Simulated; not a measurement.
```yaml
crystal:
  periodic: [false, false, false]
  atoms:
    - {symbol: Ga, position_ang: [-0.755309, -2.724445, -0.089869]}
    - {symbol: Ga, position_ang: [-0.638900, 1.550430, -0.970939]}
    - {symbol: Ga, position_ang: [0.902673, -1.314759, 1.371806]}
    - {symbol: Ga, position_ang: [0.865813, 3.106496, 0.295617]}
    - {symbol: Ga, position_ang: [-1.845960, -0.533140, 0.810191]}
    - {symbol: As, position_ang: [1.927119, 0.719732, 0.105630]}
    - {symbol: As, position_ang: [0.932165, -1.173811, -1.457259]}
    - {symbol: As, position_ang: [-0.006050, 1.064012, 1.775043]}
    - {symbol: As, position_ang: [-1.381553, -0.694516, -1.840220]}
basis:
  gaussian: {orbitals: def2-TZVP, initial_orbitals: start.molden}
magnetization: {spin_polarized: true, initial_magnetization: 3}
hamiltonian: {xc: pbe0, dispersion: d4}
scf: {omitted_lower_state_checks: [starts]}
output: {orbitals: {seedname: orbitals}}
```

The file start.molden holds the orbitals of an earlier run on this structure, at another level or in another basis.

```sh
$ dft run in.yaml --threads 6 --pin off --events-out ev --progress --plain --max-ram 7833MiB
```

Does this run fit into the memory that it is given?

No. It has 432 basis functions, and the program plans for 11 GiB where 8 GiB are given.

Timing: the PBE0-D4/def2-TZVP single point behind this (9 atoms in its input) lasted 12 s of wall time on 6 threads of Intel Xeon at 2.5 GHz. The host was shared, and the program was a development build.
